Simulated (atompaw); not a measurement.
# Pseudopotential generation for Po (Z = 84): PAW (atompaw), PBEsol, scalar-relativistic.

- Element: Po (Z = 84)
- Generator: atompaw 4.2.0.5
- Type: PAW
- Functional: PBEsol
- Relativity: scalar-relativistic
- Frozen core: [Xe] 4f14 5d10
- Valence charge: 6
- Reference configuration: 6s2 6p4
- Partial waves: 6s (bound): rc 2.45 bohr; 6s channel at -0.4 Ry: rc 1.95 bohr; 6p (bound): rc 2.45 bohr; 6p channel at 3.25 Ry: rc 2.45 bohr
- Local potential: ultrasoft scheme with l = 2 at 0 Ry, radius 2.20 bohr
- Core correction: smooth core density matched at 2.10 bohr
- Augmentation charge: sinc compensation charge, radius 2.35 bohr; PAW radius 2.45 bohr; waves and projectors: custom polynom gramschmidtortho

**Question.** Does the generator finish with these settings?

**Answer.** Yes, a potential is produced.

**Question.** Estimate the cutoffs (Ry, on a coarse ladder) from which the occupation-weighted sum of valence levels, in a spherical-Bessel basis at the reference potential, stays within 10 and 1 mRy of its value at 400 Ry.

**Answer.** 6 Ry and 15 Ry.

**Question.** Does the potential have ghost states?

**Answer.** No extra level below or beside the all-electron valence levels (s, p, d, f tested).

**Question.** Is the overlap operator S = 1 + Σ q|β⟩⟨β| positive definite (Bessel basis up to 400 Ry)?

**Answer.** Barely: its lowest eigenvalue is 0.009 (s channel).

**Question.** Which valence shell sets the plane-wave cutoff?

**Answer.** 6p: its level needs 10 Ry to come within 1 mRy, against 8 Ry for 6s.

Cost: the atompaw run behind this took 14 s of wall time on one thread (processor not recorded).
